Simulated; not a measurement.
Input:
A basis named .json is the Basis Set Exchange file of that set.

Input:
```yaml
crystal:
  periodic: [false, false, false]
  atoms:
    - {symbol: P, position_ang: [-0.04451031, -0.04178901, -0.47896848]}
    - {symbol: O, position_ang: [-0.07894962, 0.02476391, 1.00249301]}
    - {symbol: H, position_ang: [1.29925152, 0.42872386, -0.83541683]}
basis:
  gaussian:
    orbitals: aug-cc-pV_T+d_Z.json
    fitting: {mean_field: def2-universal-jkfit, correlation: aug-cc-pVTZ-RIFIT.json}
magnetization: {spin_polarized: true, initial_magnetization: 2}
correlation: {method: mp2, electrons: outside_noble_gas}
```

Q: Predict the final energy.

A: -416.51008 Eh (RI-MP2/aug-cc-pV(T+d)Z) for the triplet of HPO on an unrestricted reference (⟨S²⟩ = 2.07); the molecule's ground state is a singlet. The basis has 124 functions.
